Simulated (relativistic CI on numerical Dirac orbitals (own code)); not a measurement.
Sensitivity of the levels of Sg¹³⁺ to α and to the nuclear radius

Computed by Dirac-Coulomb-Breit CI, orbitals from a KLI potential per configuration, derivatives by finite differences, unscaled Slater integrals, QED left out (own radial code, finite nucleus).

CI space (outside the closed core [Rn]): 5f⁷.

With x = (α/α₀)² − 1 an excitation energy changes as ω = ω₀ + qx; K = 2q/ω₀ is the relative enhancement. Terms are leading LS components, so labels can repeat. The field-shift factor is F = δν/δ⟨r²⟩ for the transition from the lowest level.

Lowest level 5f⁷ ⁸S°7/2.

```tsv
Level	ω₀ (cm⁻¹)	q (cm⁻¹)	K	F (GHz/fm²)
5f⁷ ⁸S°7/2	25967.8	-9762	-0.752	0.746
5f⁷ ⁶D°5/2	42600.7	3921	0.184	8.01
5f⁷ ⁴H°9/2	45291.7	80.79	0.00357	7.11
5f⁷ ⁶I°7/2	47205.0	13910	0.589	12.1
5f⁷ ⁶I°17/2	51180.3	3396	0.133	9.17
5f⁷ ⁶P°3/2	51915.0	13400	0.516	12.7
5f⁷ ⁶I°11/2	54425.4	7063	0.26	10.9
5f⁷ ⁶I°13/2	57425.8	8057	0.281	11.7
5f⁷ ⁶I°9/2	59644.9	11630	0.39	13.2
5f⁷ ⁶I°15/2	60695.7	15390	0.507	14.7
5f⁷ ⁴D°7/2	63056.8	11900	0.377	13.9
5f⁷ ⁴G°5/2	66916.5	10980	0.328	14.2
5f⁷ ⁶G°11/2	70210.9	7712	0.22	13.5
5f⁷ ⁶D°9/2	72415.7	16630	0.459	16.9
5f⁷ ⁶I°7/2	73814.6	27020	0.732	20.7
5f⁷ ⁴D°3/2	75238.2	13390	0.356	16.3
5f⁷ ⁶P°5/2	75847.7	27190	0.717	21.1
5f⁷ ⁶I°17/2	75903.4	23470	0.618	19.9
5f⁷ ⁶H°13/2	76507.4	6651	0.174	14.1
5f⁷ ⁶D°1/2	78257.9	34950	0.893	24.1
5f⁷ ⁶I°11/2	78399.3	20050	0.511	19.1
5f⁷ ⁶D°3/2	79600.4	34550	0.868	24.2
5f⁷ ⁴F°7/2	81013.0	10390	0.257	16.2
```

At this charge energies of transitions that change n are usually good to better than 1 %, and those within a shell (Δn = 0) to a few per cent. Terms inside the open d or f shell come out 10 to 20 % too wide with unscaled integrals. Levels and lines within the n = 5 or 6 shells can be off by up to 10 % or somewhat more, and those that change n by about 2 %, since core polarisation is missing.
